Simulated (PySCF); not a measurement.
**Static response to an electric field**

C₄H₅NOS.
Structure used (GFN2-xTB), in Å, numbered top down from 1:
```xyz
12
C4H5NOS angstrom
O     -2.1008    0.5262   -0.4447
C     -1.2696   -0.2388    0.3981
C      0.1920   -0.0139    0.1420
C      1.1584   -1.0254   -0.0623
N      2.3786   -0.6204   -0.2857
S      2.4655    1.0070   -0.2759
C      0.7985    1.2100    0.0476
H     -1.9205    0.2913   -1.3620
H     -1.4935   -1.3105    0.3012
H     -1.5243    0.0765    1.4151
H      0.9598   -2.0833   -0.0437
H      0.3571    2.1805    0.1444
```

Level: CAM-B3LYP/def2-SVPD (PySCF), static field, nuclei fixed, core orbitals frozen in the response. The polarisability tensor in these axes (au):

```
x   89.14  6.44 -4.50
y    6.44 76.67 -1.46
z   -4.50 -1.46 53.53
```

What are the eigenvalues, a third of the trace, and Δα (Δα² = ½Σ(αi − αj)² over the three pairs)?

Principal values 52.95, 73.95 and 92.43 au; mean 73.11 au = 10.83 Å³ = 12.05 × 10⁻⁴⁰ C²·m²/J; Δα = 34.21 au (47 % of the mean).

What is the dipole moment, and where does it point?

(-1.08, 0.03, -0.05) D, 1.08 D in size, pointing from the negative to the positive side. Measured along this direction, the outermost atoms are S6 and N5 at the negative end and O1 at the positive end.

Give the principal axes and the span of the nuclei along them.

Largest value along (0.92, 0.38, -0.12), where the nuclei span 4.58 Å; middle along (-0.39, 0.92, 0.02), 4.17 Å; least along (0.12, 0.03, 0.99), 2.80 Å. The response follows the extents in order.

Give the eigenvalues of the traceless quadrupole moment Θ = ½Σq(3rr − r²1), origin at the centre of nuclear charge.

-15.27, 4.54, 10.72 D·Å. The values depend on the origin, since the dipole doesn't vanish. The electronic extent ⟨r²⟩ about the same centre is 921 bohr², a root-mean-square distance of 2.07 Å for the 60 electrons.

Find the Langevin capture rate constant for H3+ (3.023 u) meeting this molecule (115.009 u), k = 2.342 × 10⁻⁹ cm³/s × √(α in Å³ / reduced mass in u).

The reduced mass is 2.95 u, so k = 4.49 × 10⁻⁹ cm³/s. The formula leaves out the permanent dipole, which adds to the capture rate.

How large is μ²/3kT at 298 K beside α?

In Gaussian units μ²/3kT = 9.39 Å³ against 10.83 Å³, a ratio of 0.87; the Debye molar polarisation (4π/3)N_A(α + μ²/3kT) is 51.0 cm³/mol, leaving out the vibrational part.

Rayleigh depolarisation ratio (linearly polarised light, static tensor)?

ρ = 3Δα²/(45ᾱ² + 4Δα²) = 3511.7/(240534 + 4682.3) = 0.0143.

The structure is a single GFN2-xTB conformer in the gas phase; no vibrational or solvent corrections.

Time and hardware: the TDDFT CAM-B3LYP/def2-SVPD run behind this (12 atoms in its input) took 36 s on one thread (processor not recorded).
